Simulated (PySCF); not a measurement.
# Two-component Hartree-Fock for Cf⁸⁸⁺ (californium, charge +88)

Start: [Ne]. Calculated with PySCF 2.14 in an uncontracted even-tempered set (16 s from 22 bohr⁻², ratio 2.6; 14 p from 29 bohr⁻², ratio 2.6; 6 d from 29 bohr⁻², ratio 2.8; 3 f from 590 bohr⁻², ratio 2.8): generalised Hartree-Fock with the X2C-1e Hamiltonian and a Gaussian nucleus; spin-orbit coupling (SO) screened by Boettger's factors.

```csv
spinor shell,electrons,"ε, screened SO (eV)",weight of nominal j (screened SO),"rms radius, screened SO (bohr)"
1s1/2,2,-145428.0,1.000,0.0138
2s1/2,2,-35249.1,1.000,0.0553
2p1/2,2,-34485.9,1.000,0.0459
```

Task: Where does 2p3/2 lie, and what is the 2p spin-orbit splitting (screened SO)?

Result: At -29067.6 eV, 5418.3 eV above 2p1/2.

```csv
quantity,screened SO
E (hartree),-21089.50659
M_J,0
⟨J²⟩,0.000
⟨L²⟩,0.132
⟨S²⟩,0.132
```

Breit and QED terms are absent; they matter most for the inner s and p1/2 levels.

Densities and radii are taken from the X2C orbitals without a picture-change correction, which distorts them close to the nucleus.
